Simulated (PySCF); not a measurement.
Ligand exchange on a metal centre used in film growth or etching (Zr Cl-OCH3). All species are isolated molecules in the gas phase. One relaxed conformer stands for each flexible species; it need not be the lowest.

Quantity: redistribution energy (mixed species minus the weighted end members), in kcal/mol.

Level 1: TPSSh-D3(BJ)/def2-TZVP // r2SCAN-D4/def2-SVP (PySCF)
Level 2: B3LYP/6-311+G** (LANL2DZ on Zr) // r2SCAN-D4/def2-SVP (PySCF)
Level 3: BP86/6-31G* (LANL2DZ on Zr) // r2SCAN-D4/def2-SVP (PySCF)
Level 4: PBE/6-31G* (LANL2DZ on Zr) // r2SCAN-D4/def2-SVP (PySCF)

```
species                                       level 2  level 3  level 4
--------------------------------------------  -------  -------  -------
1 of 4 Cl replaced by OCH3: [Zr(Cl)3(OCH3)]     -4.80    -6.19    -6.15
2 of 4 Cl replaced by OCH3: [Zr(Cl)2(OCH3)2]    -6.76    -8.41    -8.34
```

Question: What does level 1 give for each?

Answer: 
- 1 of 4 Cl replaced by OCH3: [Zr(Cl)3(OCH3)]: -5.77
- 2 of 4 Cl replaced by OCH3: [Zr(Cl)2(OCH3)2]: -7.54
